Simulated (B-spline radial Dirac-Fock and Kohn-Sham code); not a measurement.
## How the levels of fermium move as electrons are removed

Method: Dirac-Fock energy differences between relaxed states, corrected for Breit and QED terms. Computed with a radial finite-basis atomic code. Each ion is free and in its tabulated ground configuration. Correlation energy is missing from these numbers.

Reference: Fm⁶³⁺, [Kr] 4d1, with L1 (2s) 31441.3 eV, L2 (2p1/2) 30506.7 eV, M1 (3s) 10910.8 eV, M5 (3d5/2) 8186.0 eV, N1 (4s) 5182.2 eV. Shifts from it, in eV (a dash: the subshell is empty, belongs to an open shell averaged over j, or its hole state is left out as unreliable):

```tsv
ion	configuration	L1 (2s)	L2 (2p1/2)	M1 (3s)	M5 (3d5/2)	N1 (4s)
Fm⁶⁴⁺	[Ar] 3d10 4s2 4p6	+122.3	+123.4	+108.8	+109.0	+86.4
Fm⁶⁵⁺	[Ar] 3d10 4s2 4p5	+246.2	+249.4	+217.1	+218.2	+167.8
Fm⁶⁶⁺	[Ar] 3d10 4s2 4p4	?	?	?	?	?
Fm⁶⁷⁺	[Ar] 3d10 4s2 4p3	+497.0	–	+435.7	+438.7	+331.9
Fm⁶⁸⁺	[Ar] 3d10 4s2 4p2	+623.8	+633.2	+546.0	+550.0	+414.6
Fm⁶⁹⁺	[Ar] 3d10 4s2 4p1	+751.5	+763.2	+657.0	+662.0	+497.7
```

Q: Give the missing shifts for Fm⁶⁶⁺.

A: L1 (2s) +371.1, L2 (2p1/2) +376.4, M1 (3s) +326.0, M5 (3d5/2) +328.1, N1 (4s) +249.6 (eV).
